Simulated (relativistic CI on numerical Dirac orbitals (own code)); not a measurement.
Inner-shell lines of Rg97+

Method of calculation: Dirac-Coulomb-Breit CI, KLI orbitals optimised for each configuration, QED by a radiative potential, valence Slater integrals scaled by 0.85 (own radial code, finite nucleus).

Configurations in the expansion (outside the closed core 1s2 2s2): 2p⁶3s²3p², 2p⁵3s²3p²3d, 2p⁵3s²3p²4s, 2p⁵3s²3p²4d, 2p⁵3s3p³4s, 2p⁶3s3p³. Levels of other configurations are missing.

The table holds the strongest lines. The upper levels have an inner-shell vacancy. Auger decay, open to those above the ionisation limit, is not computed, and radiative decays to configurations outside the model are missing too. Absolute energies can be off by a few tenths of a per cent, and at this charge the scaling can make term splittings too narrow, so close lines can change order. LS names give the leading component, which can be well under half, for lower levels too. Brackets number the levels in order of energy.

| E (eV) | Upper | Lower | A (s⁻¹) | gA (s⁻¹) |
| --- | --- | --- | --- | --- |
| 21785.1 | 2p⁵3s²3p²3d ³D°3 [67] | 2p⁶3s²3p² ¹D2 [3] | 3.85e+15 | 2.70e+16 |
| 21792.0 | 2p⁵3s²3p²3d ³P°2 [66] | 2p⁶3s²3p² ³P1 [2] | 6.78e+15 | 3.39e+16 |
| 21794.0 | 2p⁵3s²3p²3d ³D°1 [23] | 2p⁶3s²3p² ³P0 [1] | 1.43e+16 | 4.30e+16 |
| 21796.9 | 2p⁵3s²3p²3d ³D°3 [106] | 2p⁶3s²3p² ³P2 [6] | 5.49e+15 | 3.84e+16 |
| 21814.3 | 2p⁵3s²3p²3d ¹F°3 [72] | 2p⁶3s²3p² ¹D2 [3] | 8.67e+15 | 6.07e+16 |
| 21817.6 | 2p⁵3s²3p²3d ³P°2 [70] | 2p⁶3s²3p² ³P1 [2] | 4.43e+15 | 2.21e+16 |
| 21818.7 | 2p⁵3s²3p²3d ³D°1 [71] | 2p⁶3s²3p² ³P1 [2] | 1.17e+16 | 3.51e+16 |
| 21819.4 | 2p⁵3s²3p²3d ¹D°2 [74] | 2p⁶3s²3p² ¹D2 [3] | 1.15e+16 | 5.77e+16 |
| 21819.9 | 2p⁵3s²3p²3d ¹P°1 [75] | 2p⁶3s²3p² ¹D2 [3] | 1.17e+16 | 3.51e+16 |
| 21826.6 | 2p⁵3s²3p²3d ³D°3 [112] | 2p⁶3s²3p² ³P2 [6] | 3.98e+15 | 2.78e+16 |
| 21831.2 | 2p⁵3s²3p²3d ¹P°1 [117] | 2p⁶3s²3p² ¹S0 [7] | 1.34e+16 | 4.01e+16 |
| 21838.7 | 2p⁵3s²3p²3d ³P°2 [113] | 2p⁶3s²3p² ³P2 [6] | 1.22e+16 | 6.12e+16 |
| 21843.6 | 2p⁵3s²3p²3d ³P°1 [115] | 2p⁶3s²3p² ³P2 [6] | 1.25e+16 | 3.76e+16 |
| 21876.4 | 2p⁵3s²3p²3d ³D°3 [118] | 2p⁶3s²3p² ³P2 [6] | 3.33e+15 | 2.33e+16 |
| 28431.6 | 2p⁵3s²3p²4d ³D°1 [127] | 2p⁶3s²3p² ³P0 [1] | 4.87e+15 | 1.46e+16 |
| 28458.6 | 2p⁵3s²3p²4d ³D°2 [193] | 2p⁶3s²3p² ³P1 [2] | 2.93e+15 | 1.46e+16 |
| 28470.3 | 2p⁵3s²3p²4d ¹F°3 [206] | 2p⁶3s²3p² ¹D2 [3] | 2.44e+15 | 1.71e+16 |
| 28488.8 | 2p⁵3s²3p²4d ³D°3 [291] | 2p⁶3s²3p² ³P2 [6] | 2.69e+15 | 1.88e+16 |
| 28493.7 | 2p⁵3s²3p²4d ³P°2 [292] | 2p⁶3s²3p² ³P2 [6] | 3.89e+15 | 1.94e+16 |
| 28496.3 | 2p⁵3s²3p²4d ³S°1 [293] | 2p⁶3s²3p² ³P2 [6] | 4.63e+15 | 1.39e+16 |
| 31601.5 | 2p⁵3s²3p²3d ³D°2 [307] | 2p⁶3s²3p² ¹D2 [3] | 3.95e+15 | 1.97e+16 |
| 31603.9 | 2p⁵3s²3p²3d ³D°1 [211] | 2p⁶3s²3p² ³P0 [1] | 1.02e+16 | 3.07e+16 |
| 31606.7 | 2p⁵3s²3p²3d ³G°3 [309] | 2p⁶3s²3p² ¹D2 [3] | 7.71e+15 | 5.40e+16 |
| 31606.9 | 2p⁵3s²3p²3d ³D°1 [306] | 2p⁶3s²3p² ³P1 [2] | 8.26e+15 | 2.48e+16 |
| 31612.6 | 2p⁵3s²3p²3d ³D°2 [307] | 2p⁶3s²3p² ³P1 [2] | 4.43e+15 | 2.21e+16 |
| 31634.9 | 2p⁵3s²3p²3d ³P°2 [310] | 2p⁶3s²3p² ¹D2 [3] | 4.95e+15 | 2.48e+16 |
| 31638.8 | 2p⁵3s²3p²3d ³P°1 [311] | 2p⁶3s²3p² ¹D2 [3] | 9.69e+15 | 2.91e+16 |
| 31646.0 | 2p⁵3s²3p²3d ³P°2 [310] | 2p⁶3s²3p² ³P1 [2] | 5.20e+15 | 2.60e+16 |
| 31654.5 | 2p⁵3s²3p²3d ³P°1 [353] | 2p⁶3s²3p² ³P2 [6] | 9.38e+15 | 2.81e+16 |
| 31656.3 | 2p⁵3s²3p²3d ³D°2 [354] | 2p⁶3s²3p² ³P2 [6] | 8.73e+15 | 4.37e+16 |
| 31660.0 | 2p⁵3s²3p²3d ³D°3 [355] | 2p⁶3s²3p² ³P2 [6] | 1.01e+16 | 7.10e+16 |
| 31698.6 | 2p⁵3s²3p²3d ³F°3 [313] | 2p⁶3s²3p² ¹D2 [3] | 2.44e+15 | 1.70e+16 |
| 38600.7 | 2p⁵3s²3p²4d ³G°3 [397] | 2p⁶3s²3p² ¹D2 [3] | 2.30e+15 | 1.61e+16 |
| 38663.4 | 2p⁵3s²3p²4d ³D°2 [454] | 2p⁶3s²3p² ³P2 [6] | 3.60e+15 | 1.80e+16 |
| 38664.6 | 2p⁵3s²3p²4d ³D°3 [455] | 2p⁶3s²3p² ³P2 [6] | 3.86e+15 | 2.70e+16 |

Run time: the run behind this took 1.6 s (wall time) on one thread (processor not recorded).
